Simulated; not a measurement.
Reaction (formal exchange of groups at a C–C bond): `CCCCCCCBr` + `BO` → `OBCBr` + `CCCCCC`

Gas-phase electronic energies from the program, PBE0-D4/def2-TZVP geometries. CBS: MP2 limit from def2 TZ/QZ plus the TZ coupled-cluster correction, frozen cores. This one scheme is used for every species. Functionals use def2-TZVPP. B3LYP here is the variant with VWN-RPA as its local correlation; programs differ in this. For Br outer-core shells are correlated without core-valence functions, which leaves a few kJ/mol of doubt a bond. Scalar relativity is left out up to krypton. Each species was taken in one conformer, which may not be the lowest.

| level | ΔE (kJ/mol) |
| --- | --- |
| PBE0 | -44.7 |
| B3LYP | -45.3 |
| SCS-MP2/def2-QZVPP | -35.3 |
| CCSD/CBS(def2) | -38.0 |

Q: What does CCSD(T)/CBS give? (Best estimate.)

A: the program gave: -37.4 kJ/mol. The listed levels differ from it by -7.3, -7.9, 2.1, -0.6 kJ/mol.

Largest T1 diagnostic among the species: 0.014.

CCSD(T)/CBS has its own doubt, a few kJ/mol and more with outer-core shells, so smaller differences from it don't rank the levels.

Wall times of runs on species here: PBE0-D4/def2-TZVP vibrational analysis (2 runs), 13 s to 1.7 min each. They ran on 2 threads of AMD EPYC 7R13 (where recorded). Some shared hosts; development build.
